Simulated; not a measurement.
The numbers below are computed, except where a source is named.
Bk3+, 94 electrons, occupied as [Hg] 5f8 6p5.75 7p0.25 (fractional occupations, a model configuration). Level of theory: scalar-relativistic Kohn-Sham, PBE, spin-polarised, spherical densities, point nucleus; open shells are filled with parallel spins first (spin-orbit coupling, left out, can overturn this in heavy ions) (a radial shooting solver on a logarithmic mesh with Libxc functionals).

Normalised radial functions P(r) = r R(r), r in bohr:

```
   r/bohr * 6p down, o 5f up, + 7p up (the largest magnitude, 1.01, reaches the edge; | marks zero, & curves that meet)
 0.002174                             &
 0.002994                             &
 0.004123                             &*
 0.005678                             &*
 0.007757                             o+*
  0.01068                             o+*
  0.01471                             o+ *
  0.02026                             o + *
   0.0279                             o +  *
  0.03811                             o + *
  0.05249                             +&
  0.07228                         * + |  o
  0.09954                       *  +  |     o
   0.1371                          * +|         o
   0.1873                             | +  *        o
   0.2579                             |   +    *   o
   0.3552                             &   o
   0.4891                 * o    +    |
   0.6735      o             *     +  |
   0.9276  o                          |    +   *
    1.267       o                     |        +             *
    1.745               o             |  +                   *
    2.403                    +  o     |           *
    3.309             +             o |   *
    4.558                +            o*
    6.226                       +     &
    8.575                            +&
    11.81                             &
```

6p down: eigenvalue -50.256 eV, 4 radial nodes at r = 0.0554, 0.157, 0.359, 0.801 bohr, <r> = 1.63 bohr, 90 % of the charge inside 2.35 bohr. 5f up: eigenvalue -34.764 eV, 1 radial node at r = 0.392 bohr, <r> = 1.14 bohr, 90 % of the charge inside 1.81 bohr. 7p up: eigenvalue -17.822 eV, 5 radial nodes at r = 0.0554, 0.157, 0.357, 0.781, 1.90 bohr, <r> = 3.78 bohr, 90 % of the charge inside 5.34 bohr.

The run behind this took 0.3 s of wall time on one thread (processor not recorded).
